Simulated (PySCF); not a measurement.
diiodomethane (CH2I2), singlet, geometry from GFN2-xTB (core potentials on I); M06/def2-SV(P) (PySCF).

Starting point, a job that works:

Input for PySCF:
```python
from pyscf import gto, scf, dft

mol = gto.M(
    atom='''
I    -1.801318    0.103525    0.010569
C    -0.006413   -1.071194    0.028147
I     1.802424    0.081268   -0.015425
H    -0.003488   -1.660005    0.937825
H    -0.016669   -1.706886   -0.849356
''',
    basis='def2-sv(p)',
    ecp={'I': 'def2-sv(p)'},
    charge=0,
    spin=0,
    verbose=5,
)

mf = dft.RKS(mol)
mf.xc = 'm06'
mf.kernel()
```

It converges to -634.75116 Eh.

Edit:
```diff
 mf = dft.RKS(mol)
-mf.xc = 'm06'
+mf.xc = 'm006'
 mf.kernel()
```

### Question
What happens when this is run?

### Answer
The functional is misspelt as m006. The program stops before any SCF cycle: `KeyError: "LibXCFunctional: name 'M006' not found."`.

Edit:
```diff
     atom='''
-I    -1.801318    0.103525    0.010569
-C    -0.006413   -1.071194    0.028147
-I     1.802424    0.081268   -0.015425
-H    -0.003488   -1.660005    0.937825
-H    -0.016669   -1.706886   -0.849356
+I    -1.80131757    0.10352545    0.01056948
+C    -0.00641288   -1.07119395    0.02814670
+I     1.80242387    0.08126803   -0.01542511
+H    -0.00348778   -1.66000468    0.93782473
 ''',
```

### Question
Predict the outcome of the edited job.

### Answer
The line of atom 5 (H) was lost. The program stops before any SCF cycle: `RuntimeError: Electron number 57 and spin 0 are not consistent`.

Edit:
```diff
     atom='''
-I    -1.801318    0.103525    0.010569
-C    -0.006413   -1.071194    0.028147
-I     1.802424    0.081268   -0.015425
-H    -0.003488   -1.660005    0.937825
-H    -0.016669   -1.706886   -0.849356
+I    -3.40399687    0.19563475    0.01997342
+C    -0.01211859   -2.02426319    0.05318955
+I     3.40608747    0.15357432   -0.02914923
+H    -0.00659095   -3.13695421    1.77223189
+H    -0.03149920   -3.22554659   -1.60505077
 ''',
```

### Question
What happens when this is run?

### Answer
Coordinates in bohr were typed where the program reads ångström. The run doesn't converge: `SCF not converged.`.

Edit:
```diff
     charge=0,
-    spin=0,
+    spin=2,
 )
-mf = dft.RKS(mol)
+mf = dft.UKS(mol)
 mf.xc = 'm06'
```

### Question
Predict the outcome of the edited job.

### Answer
The spin was typed as 2, another state of the same parity. The run ends without an error, but with the wrong result: -634.61864 Eh against -634.75116 Eh for the correct input (83.2 kcal/mol). Signs: electrons (alpha, beta) 30, 28 in place of 29, 29; <S^2> 2.01 in place of 0.00.
